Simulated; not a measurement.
C₂H₉ClSi, closed shell: at a first-order saddle point.

The input file, in.yaml:

```yaml
crystal:
  periodic: [false, false, false]
  atoms:
    - {symbol: Si, position_ang: [-0.659217, 0.206251, 1.293629]}
    - {symbol: C, position_ang: [0.784476, 0.101759, -0.284220]}
    - {symbol: C, position_ang: [0.206245, -0.913450, -1.251904]}
    - {symbol: H, position_ang: [-0.246393, 0.959373, 2.489231]}
    - {symbol: H, position_ang: [-2.056524, 0.109589, 0.842041]}
    - {symbol: H, position_ang: [-0.268344, -1.212579, 1.582504]}
    - {symbol: H, position_ang: [0.086367, 1.114414, -0.025049]}
    - {symbol: Cl, position_ang: [-0.877328, 2.568454, 0.265822]}
    - {symbol: H, position_ang: [1.339684, 0.879462, -0.829244]}
    - {symbol: H, position_ang: [1.504355, -0.299322, 0.432349]}
    - {symbol: H, position_ang: [-0.274782, -1.743377, -0.730397]}
    - {symbol: H, position_ang: [-0.533031, -0.441681, -1.901756]}
    - {symbol: H, position_ang: [0.994492, -1.328994, -1.883006]}
basis:
  gaussian: {orbitals: def2-TZVPP}
correlation: {method: ccsd_t}
```

Run by:

```bash
dft run in.yaml --threads 8 --pin off --events-out ev --progress --plain --max-ram 19148MiB
```

The run's output:

```
Functional definition: HF
  name "HF"
  cite "Fock, Z. Phys. 61, 126 (1930) doi:10.1007/BF01340294"
  parent pbe
  exchange = exact_x
  correlation = 0
1544 factors; integrals over basis functions are off by at most 1.0e-3 eV
mean field evaluation 1: about -22565.4251 eV, gradient 3.0e1 eV
mean field evaluation 2: about -22565.6498 eV, gradient 3.0e1 eV
mean field evaluation 4: about -22568.4430 eV, gradient 3.2e0 eV
mean field evaluation 8: about -22568.4839 eV, gradient 2.0e-1 eV
mean field evaluation 16: about -22565.4253 eV, gradient 3.0e1 eV
mean field -22568.48410716 eV, -829.3764934700 hartree, gradient 2.8e-6 eV, S^2 0.000000; 0 other end points of the search recorded, 0 dependent functions left out
12 core orbitals not correlated: weight in the atoms' cores, before any rotation towards them, 1.000 or more for the frozen orbitals, at most 0.000 for the correlated occupied ones
reference -22568.48410716 eV, -829.3764934700 hartree; 14, 14 occupied and 246, 246 virtual orbitals, 1544 factors
second order -19.66011427 eV of doubles, -0.00000000 eV of singles
cycle   1  -20.74203846 eV  change    -1.1e0 eV  update   9.2e-2
cycle   2  -21.24661076 eV  change   -5.0e-1 eV  update   2.7e-2
cycle   3  -21.33642271 eV  change   -9.0e-2 eV  update   1.3e-2
cycle   4  -21.33076276 eV  change    5.7e-3 eV  update   3.0e-3
cycle   5  -21.32942125 eV  change    1.3e-3 eV  update   1.3e-3
cycle   6  -21.32959299 eV  change   -1.7e-4 eV  update   4.1e-4
cycle   7  -21.32951215 eV  change    8.1e-5 eV  update   1.7e-4
cycle   8  -21.32950871 eV  change    3.4e-6 eV  update   6.4e-5
cycle   9  -21.32952853 eV  change   -2.0e-5 eV  update   2.3e-5
perturbative correction -0.84585177 eV, -0.0310844793 hartree
Total energy: -22590.65948746 eV, -830.1914236652 hartree
```

Hardware: 8 CPU threads of an Intel Xeon 6975P-C, shared host. Wall time 23 s; peak host memory 7.6 GiB.
